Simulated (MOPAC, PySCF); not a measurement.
C11H12, SMILES `CC1(C)C=Cc2ccccc21`, neutral singlet in the gas phase. 

Cartesian coordinates (Å):
SMILES: CC1(C)C=Cc2ccccc21
```xyz
23

C     -1.7458    -0.4144    -1.4716
C     -1.2009     0.1026    -0.1336
C     -1.7657     1.4958     0.1739
C     -1.5109    -0.8666     0.9877
C     -0.3893    -1.3452     1.5568
C      0.7775    -0.7619     0.8938
C      2.1440    -0.9343     1.1105
C      3.0438    -0.2320     0.3061
C      2.5852     0.6260    -0.6955
C      1.2133     0.7990    -0.9128
C      0.3153     0.1037    -0.1166
H     -2.8447    -0.4846    -1.4437
H     -1.3401    -1.4104    -1.7025
H     -1.4713     0.2673    -2.2916
H     -1.3744     1.8763     1.1288
H     -1.4915     2.2091    -0.6189
H     -2.8650     1.4654     0.2361
H     -2.5353    -1.1203     1.2698
H     -0.3364    -2.0565     2.3832
H      2.5054    -1.6054     1.8939
H      4.1187    -0.3542     0.4610
H      3.3044     1.1672    -1.3151
H      0.8636     1.4732    -1.6998
```
Charge 0, spin multiplicity 1.

All levels are single points at this geometry (PBE0-D3(BJ)/def2-SVP); Pople sets use spherical d functions. Orbital energies aren't observables, and empty levels follow the basis.

M06-2X/6-31G* in PySCF gives gap (eV) = 7.46.

Question: Estimate the gap (eV) from each of these levels: PBE-D3(BJ)/def2-TZVP in PySCF; PBE0-D3(BJ)/def2-TZVP in PySCF; B3LYP/3-21G in PySCF; PBE/6-31G* in PySCF; HF/3-21G in PySCF; AM1 in MOPAC; PM6 in MOPAC; PM7 in MOPAC.

Answer: 
```
level                           gap (eV)
------------------------------  --------
PBE-D3(BJ)/def2-TZVP in PySCF       3.71
PBE0-D3(BJ)/def2-TZVP in PySCF      5.48
B3LYP/3-21G in PySCF                5.34
PBE/6-31G* in PySCF                 3.78
HF/3-21G in PySCF                  11.18
AM1 in MOPAC                        8.93
PM6 in MOPAC                        8.88
PM7 in MOPAC                        8.84
```
